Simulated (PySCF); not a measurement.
Al2(mu-Cl)2(F)4 (Al₂Cl₂F₄), SMILES [F][Al]([F])[Cl].[F][Al]([F])[Cl] (of the two monomers; the molecule is their bridged dimer), neutral, multiplicity 1. Atoms are numbered in the order given.

```xyz
8

Al     0.0000     0.0000     1.5809
Al     0.0000     0.0000    -1.5809
Cl     0.0000     1.6370     0.0000
F     -1.4488     0.0000     2.3729
F      1.4488     0.0000     2.3729
Cl     0.0000    -1.6370     0.0000
F     -1.4488     0.0000    -2.3729
F      1.4488     0.0000    -2.3729
```

Coordinates come from a B3LYP-D3(BJ)/def2-SVP optimisation. The isomer is the one that the SMILES or the coordinates give; other isomers of the formula were not compared.

Computed with KT2/pcSseg-1 (PySCF).

GIAO shieldings, no solvent; atoms alike by connectivity are averaged. δ = σ(ref) − σ: ³⁵Cl against HCl (σ = 945.4 ppm); ¹⁹F against CFCl3 (σ = 127.1 ppm), references at their B3LYP-D3(BJ)/def2-TZVP geometries, non-relativistic (without spin–orbit terms, shifts of atoms bonded to Cl or Br come out too high).

| nucleus | atoms | count | δ (ppm) |
|---|---|---|---|
| ³⁵Cl | Cl3, Cl6 | 2 | 77.5 |
| ¹⁹F | F4, F5, F7, F8 | 4 | -203.1 |
